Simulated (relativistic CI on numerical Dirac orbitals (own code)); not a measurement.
**Level scheme of Fm¹⁹⁺**

Method of calculation: Dirac-Coulomb-Breit CI, orbitals from a KLI potential per configuration, model QED, unscaled Slater integrals (own radial code, finite nucleus).

Configurations in the expansion (outside the closed core [Xe] 4f14): 5d10 5f 6s2, 5d10 5f2 6s, 5d10 6s2 6p, 5d10 5f 6s 6p, 5d10 6s 6p2, 5d10 5f 6s 6d, 5d10 6s2 5g, 5d9 5f2 6s2, 5d10 6s2 6d, 5d10 5f 6s 6f, 5d10 5f2 6d, 5d10 5f 6p 6d, 5d10 6s2 7s, 5d10 5f2 5g, 5d10 5f 6s 6g, 5d10 6s2 6f, 5d10 6s 6p 6f, 5d10 5f 6s 5g, 5d10 6s 6d2, 5d10 5f 5g 6p, 5d10 5f 6s 7s, 5d10 6s2 7p, 5d9 5f 6s2 5g, 5d10 5f3, 5d9 5f4, 5d10 5f 6p2, 5d10 6p3, 5d10 5g 6p2, 5d9 5f2 6p2, 5d10 5f2 6p, 5d9 5f3 6p, 5d10 6s 6p 6d, 5d10 6p2 6d, 5d10 6p 6d2, 5d10 6s 5g 6p, 5d10 5g 6p 6d. Double excitations out of closed p, d and f shells are left out; levels of such configurations are missing from the list, as are those of other unlisted configurations, and high levels can miss mixing partners. Some configurations lack a partner that the ground configuration has and come out too high, among them 5d10 6s2 7s, 5d10 6s2 6f, 5d10 6s2 7p, 5d9 5f 6s2 5g.

The lowest level is 5d10 5f 6s2 2F°_5/2, with 99 % of that term; Hund's rules for 5d10 5f 6s2 give 2F° with J = 5/2, in agreement.

| No. | Configuration | Term | J | E (cm⁻¹) | % | Next component (%) | Landé g | Lifetime (s) |
| --- | --- | --- | --- | --- | --- | --- | --- | --- |
| 1 | 5d10 5f 6s2 | 2F° | 5/2 | 0.0 | 99 | 1 5d10 5f 6p2 2F° | 0.855 |  |
| 2 | 5d10 5f 6s2 | 2F° | 7/2 | 25406.9 | 99 | 1 5d10 5f 6p2 2F° | 1.141 | 5.29e-03 |
| 3 | 5d10 6s2 6p | 2P° | 1/2 | 94376.7 | 99 |  | 0.664 | 3.90e-03 |
| 4 | 5d10 5f2 6s | 4H | 7/2 | 147255.8 | 88 | 10 2G | 0.691 | 5.09e-06 |
| 5 | 5d10 5f2 6s | 4H | 9/2 | 153857.2 | 65 | 18 2H | 0.984 | 1.12e-06 |
| 6 | 5d10 5f2 6s | 4F | 3/2 | 158659.5 | 84 | 14 2D | 0.462 | 1.30e-07 |
| 7 | 5d10 5f2 6s | 4F | 5/2 | 163837.5 | 69 | 15 2D | 1.042 | 1.95e-07 |
| 8 | 5d10 5f2 6s | 4H | 11/2 | 172263.0 | 92 | 7 2H | 1.128 | 4.79e-03 |
| 9 | 5d10 5f2 6s | 2G | 9/2 | 176428.3 | 31 | 30 4F | 1.116 | 1.64e-07 |
| 10 | 5d10 5f2 6s | 4F | 7/2 | 177150.3 | 85 | 10 2G | 1.183 | 5.78e-07 |
| 11 | 5d10 5f2 6s | 2H | 9/2 | 184615.0 | 65 | 24 4F | 1.024 | 4.55e-07 |
| 12 | 5d10 5f2 6s | 2G | 7/2 | 187226.7 | 56 | 27 2F | 0.969 | 1.39e-07 |
| 13 | 5d10 5f2 6s | 4H | 13/2 | 187507.3 | 89 | 11 2I | 1.213 | 1.07e-02 |
| 14 | 5d10 5f2 6s | 2F | 5/2 | 187936.1 | 50 | 27 4F | 1.003 | 8.29e-08 |
| 15 | 5d10 5f2 6s | 4P | 1/2 | 193880.1 | 83 | 11 2S | 2.502 | 5.65e-07 |
| 16 | 5d10 5f2 6s | 4P | 5/2 | 201292.2 | 47 | 31 2F | 1.282 | 4.85e-07 |
| 17 | 5d10 5f2 6s | 4P | 3/2 | 201547.5 | 57 | 30 2D | 1.327 | 8.68e-08 |
| 18 | 5d10 5f2 6s | 2H | 11/2 | 201982.7 | 60 | 36 2I | 1.030 | 1.18e-02 |
| 19 | 5d10 5f2 6s | 2G | 9/2 | 205720.4 | 49 | 43 4F | 1.194 | 1.33e-07 |
| 20 | 5d10 5f2 6s | 4P | 3/2 | 209113.4 | 39 | 33 2D | 1.249 | 4.74e-08 |
| 21 | 5d10 5f2 6s | 2I | 13/2 | 215685.3 | 89 | 11 4H | 1.092 | 3.67e-03 |
| 22 | 5d10 5f2 6s | 2F | 7/2 | 216432.7 | 71 | 22 2G | 1.087 | 3.10e-07 |
| 23 | 5d10 5f2 6s | 2I | 11/2 | 219363.4 | 63 | 32 2H | 0.984 | 2.47e-03 |
| 24 | 5d10 5f2 6s | 2P | 1/2 | 221213.5 | 87 | 8 4P | 0.886 | 3.28e-07 |
| 25 | 5d10 5f2 6s | 4P | 5/2 | 225903.4 | 39 | 38 2D | 1.286 | 1.60e-07 |
| 26 | 5d10 5f 6s 6p | 4G | 5/2 | 230767.2 | 60 | 14 2F | 0.770 | 2.12e-09 |
| 27 | 5d10 5f2 6s | 2P | 3/2 | 237857.3 | 73 | 17 2D | 1.202 | 6.85e-09 |
| 28 | 5d10 5f 6s 6p | 4G | 7/2 | 246018.7 | 47 | 23 2G | 1.016 | 3.06e-10 |
| 29 | 5d10 5f 6s 6p | 4F | 3/2 | 253439.3 | 51 | 30 2D | 0.646 | 3.38e-10 |
| 30 | 5d10 5f 6s 6p | 4D | 5/2 | 255239.5 | 23 | 23 4F | 1.086 | 2.82e-10 |

Energies count from the lowest computed level; ° marks odd parity; lifetimes are radiative, by E1, M1, E2, M2, E3 decay to levels of this space only.

The mean weight of the leading LS term, summed over parents, in these 30 levels is 67 %, and that of the leading jj configuration (from the same eigenvectors) 85 %, so jj coupling describes them better and the LS labels are nominal.

At this charge transitions that keep the count of f electrons are usually good to a few per cent. Terms inside the open d or f shell come out 10 to 20 % too wide with unscaled integrals. Levels that differ in their count of f electrons can be misplaced by several ten thousand cm⁻¹, since the correlation energy of f electrons is missing or only estimated; rates across such gaps can be off by orders of magnitude.

LS names give the leading component of a level, which can be under half, so a name can repeat, a term be missing and a line seem to break the LS rules.

Cost: the run behind this took 12 s on one thread of Arm Neoverse V1. The host was shared with other jobs, which can slow a run.
